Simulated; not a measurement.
Question: The mean radii <r> (bohr) of the occupied orbitals of an atom or ion are listed with their occupations. Calculated with a radial shooting solver on a logarithmic mesh with Libxc functionals: scalar-relativistic Kohn-Sham, r2SCAN, spin-polarised, spherical densities, finite nucleus; meta-GGA in the generalised Kohn-Sham scheme; Fermi nuclear charge, rms radius of each element as measured or else 0.836 A^(1/3) + 0.57 fm.

orbital  occ.      <r>
1s up       1  0.01410
1s down     1  0.01410
2s down     1  0.05922
2s up       1  0.05922
2p down     3  0.05487
2p up       3  0.05487
3s up       1   0.1526
3s down     1   0.1526
3p up       3   0.1564
3p down     3   0.1564
3d up       5   0.1423
3d down     5   0.1423
4s up       1   0.3317
4s down     1   0.3317
4p up       3   0.3561
4p down     3   0.3561
4d up       5   0.3705
4d down     5   0.3705
4f up       7   0.3704
4f down     7   0.3704
5s up       1   0.7003
5s down     1   0.6996
5p up       3   0.7878
5p down     3   0.7866
5d up       5   0.9366
5d down     5   0.9344
6s up       1    1.571
6s down     1    1.581
6p up       3    1.926
6p down     3    1.936
5f up       2    1.856
7p up       1    5.303

Name the element and its charge. Open shells, if any, are filled with parallel spins first.

Answer: Z = 90, thorium, charge +1: Th+ in [Rn] 5f2 7p1. The 1s radius gives Z: for a bare nucleus <r> = (2 gamma + 1)/(2Z) with gamma = sqrt(1 - (Z/c)^2), 0.01393 bohr for Z = 90, and screening makes it slightly larger (0.01410 here). The occupations add up to 89, and the charge is Z minus that.

The calculation behind this took 0.31 s on one thread (processor not recorded).
